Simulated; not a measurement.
Ra4+, 84 electrons, occupied as [Hg] 6p4 (the NIST ground configuration). Method: Dirac Kohn-Sham, Wu-Cohen GGA, spin-unpolarised, spherical densities, finite nucleus; open shells are shared between the two j in proportion to 2j + 1; Fermi nuclear charge, rms radius 5.7211 fm; computed with a radial shooting solver on a logarithmic mesh with Libxc functionals.

Radial electron density D(r) = 4 pi r^2 rho(r):

```
   r/bohr * D(r) (the largest magnitude, 168, reaches the edge; | marks zero)
 0.001032 |     *
 0.001191 |       *
 0.001387 |        *
 0.001602 |          *
 0.001865 |            *
 0.002154 |               *
 0.002487 |                  *
 0.002895 |                     *
 0.003344 |                        *
 0.003893 |                            *
 0.004496 |                               *
 0.005234 |                                   *
 0.006044 |                                      *
 0.007037 |                                         *
 0.008126 |                                          *
 0.009385 |                                           *
  0.01093 |                                          *
  0.01262 |                                         *
  0.01469 |                                       *
  0.01696 |                                      *
  0.01975 |                                      *
  0.02281 |                                       *
  0.02655 |                                          *
  0.03067 |                                              *
  0.03541 |                                                   *
  0.04123 |                                                      *
  0.04761 |                                                      *
  0.05543 |                                                   *
  0.06402 |                                               *
  0.07452 |                                            *
  0.08607 |                                            *
   0.1002 |                                                *
   0.1157 |                                                   *
   0.1336 |                                                   *
   0.1556 |                                              *
   0.1797 |                                     *
   0.2092 |                               *
   0.2416 |                               *
   0.2812 |                                   *
   0.3248 |                                    *
   0.3781 |                                *
   0.4366 |                        *
   0.5043 |                *
   0.5871 |            *
    0.678 |          *
   0.7893 |         *
   0.9115 |       *
    1.061 |     *
    1.226 |   *
    1.427 |  *
    1.648 | *
    1.903 | *
    2.215 |*
    2.558 |*
    2.978 *
     3.44 *
    4.004 *
    4.625 *
    5.384 *
```

D(r) has 4 maxima, at r = 0.00961, 0.0450, 0.124, 0.315 bohr, and minima at 0.0193, 0.0795, 0.223 bohr, inside which lie 2.06, 10.97, 30.05 electrons.

Time and hardware: the run behind this took 0.19 s (wall time) on one thread (processor not recorded).
